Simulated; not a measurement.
Exchange energies: the exact (Fock) value of the Kohn-Sham orbitals and density-functional approximations, as 100 (|E| - |E exact|)/|E exact|, negative where the magnitude is too small. Species: Re [Xe] 4f14 5d5 6s2; Pd [Kr] 4d10; Ra23+ [Kr] 4d10 4f14 5s2 5p3. Calculated with a radial shooting solver on a logarithmic mesh with Libxc functionals: non-relativistic Kohn-Sham, LDA (Slater exchange, Perdew-Wang correlation), spin-polarised, spherical densities, point nucleus. Every spin shell is full or empty, so the densities are truly spherical. Functionals are evaluated on that one density, not self-consistently.

functional,Re,Pd,Ra23+
exact (hartree),-309.829,-138.869,-381.443
LDA,-3.80,-4.94,-3.83
B88,+0.18,+0.10,+0.04
PBE,-0.23,-0.35,-0.37
RPBE,-0.10,-0.15,-0.23
OPTX,+1.93,+1.22,+1.96
SOGGA,-1.74,-2.27,-1.82
APBE,+0.38,+0.41,+0.21
revTPSS,-0.80,-0.83,-0.93
SCAN,+0.15,+0.23,+0.01
r2SCAN,-0.09,-0.04,-0.23
Tao-Mo,-0.73,-0.72,-0.87
MVS,+0.13,+0.11,+0.02

Cost: 3 timed runs behind this needed 0.17 to 0.25 s of wall time each, on one thread (processor not recorded).
